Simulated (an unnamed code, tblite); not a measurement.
Cost and result up the ladder for AlMe2(PH2) (C₂H₈AlP) (12 atoms). The state is a singlet with charge 0. Geometry: r2SCAN-D4/def2-SVP.

```xyz
12

Al    0.002   -0.077    0.131
C    -0.829   -0.925   -1.427
H    -0.842   -2.024   -1.310
H    -0.304   -0.705   -2.372
H    -1.883   -0.623   -1.552
C     1.722    0.848    0.008
H     1.675    1.680   -0.718
H     2.499    0.160   -0.374
H     2.087    1.261    0.962
P    -0.996   -0.386    2.227
H    -0.798    0.963    2.656
H    -2.333   -0.173    1.768
```

The unnamed code on 4 threads of Arm Neoverse V1 on a shared host; xTB runs through tblite. Times are rough, summed over both states, and most runs start from the orbitals of an earlier one. PBE0-D4/def2-TZVP serves as the yardstick here, not as an exact answer. The other state is a doublet.

The xTB rows come from tblite.

Raw xTB energies of ions are shifted by several eV.

```
                            level  functions  vertical IE (eV)  difference from PBE0-D4/def2-TZVP (eV)
                         GFN2-xTB         34             12.16                                    3.35
                         GFN1-xTB         42             13.28                                    4.47
                 PBE-D4/def2-TZVP        184              8.66                                   -0.16
r2SCAN-D4/def2-TZVP (with forces)        184              8.70                                   -0.11
                PBE0-D4/def2-TZVP        184              8.81                                    0.00
```

Problem. Estimate how long each takes.

Solution. PBE-D4/def2-TZVP 5 s; PBE0-D4/def2-TZVP 6.7 s; r2SCAN-D4/def2-TZVP (with forces) 11 s. On shared hardware such times vary by a factor of up to 3.

Wall-clock times with 12 atoms in the input: PBE-D4/def2-TZVP single point in the unnamed code (2 runs), 1.6 to 3.4 s each on 4 threads; PBE0-D4/def2-TZVP single point in the unnamed code (2 runs), 2.3 to 4.5 s each on 4 threads; r2SCAN-D4/def2-TZVP single point in the unnamed code (2 runs), 4 to 7 s each on 4 threads. They ran on Arm Neoverse V1. The times give a sense of scale, and aren't a controlled comparison. The machines were shared with other jobs. The unnamed code was a development build.
